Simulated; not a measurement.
Results of a calculation; reference values are marked as such.
Es18+, 81 electrons, occupied as [Hg] 5f1. Code: a radial shooting solver on a logarithmic mesh with Libxc functionals. Model: scalar-relativistic Kohn-Sham, LB94 model potential, spin-polarised, spherical densities, finite nucleus; open shells are filled with parallel spins first (spin-orbit coupling, left out, can overturn this in heavy ions); Fermi nuclear charge, rms radius 5.85 fm (estimated from 0.836 A^(1/3) + 0.57 fm).

Radial electron density D(r) = 4 pi r^2 rho(r):

| r (bohr) | D(r) (e/bohr) | spin D(r) |
|---|---|---|
| 0.0007715 | 23.96 | -0.0000224 |
| 0.001021 | 33.70 | -0.0000311 |
| 0.001351 | 46.55 | -0.0000423 |
| 0.001773 | 62.34 | -0.0000555 |
| 0.002346 | 81.81 | -0.0000710 |
| 0.003104 | 103.4 | -0.0000872 |
| 0.004074 | 123.7 | -0.000102 |
| 0.00539 | 140.1 | -0.000116 |
| 0.007132 | 147.0 | -0.000136 |
| 0.009437 | 142.6 | -0.000182 |
| 0.01239 | 132.0 | -0.000291 |
| 0.01639 | 128.2 | -0.000514 |
| 0.02169 | 145.7 | -0.000824 |
| 0.02869 | 180.1 | -0.00101 |
| 0.03766 | 199.5 | -0.000566 |
| 0.04983 | 181.2 | 0.00211 |
| 0.06593 | 158.4 | 0.0138 |
| 0.08724 | 178.7 | 0.0580 |
| 0.1145 | 191.9 | 0.174 |
| 0.1515 | 145.0 | 0.377 |
| 0.2005 | 125.1 | 0.511 |
| 0.2631 | 143.7 | 0.339 |
| 0.3482 | 102.1 | 0.0124 |
| 0.4606 | 54.52 | 0.267 |
| 0.6095 | 45.17 | 1.18 |
| 0.8 | 29.09 | 1.55 |
| 1.059 | 10.55 | 0.882 |
| 1.401 | 2.105 | 0.202 |
| 1.853 | 0.1555 | 0.0146 |
| 2.432 | 0.002844 | 0.000269 |

D(r) has 4 maxima, at r = 0.00731, 0.0380, 0.107, 0.261 bohr, and minima at 0.0153, 0.0670, 0.187 bohr, inside which lie 1.81, 10.75, 30.15 electrons.

The run behind this took 0.38 s of wall time on one thread (processor not recorded).
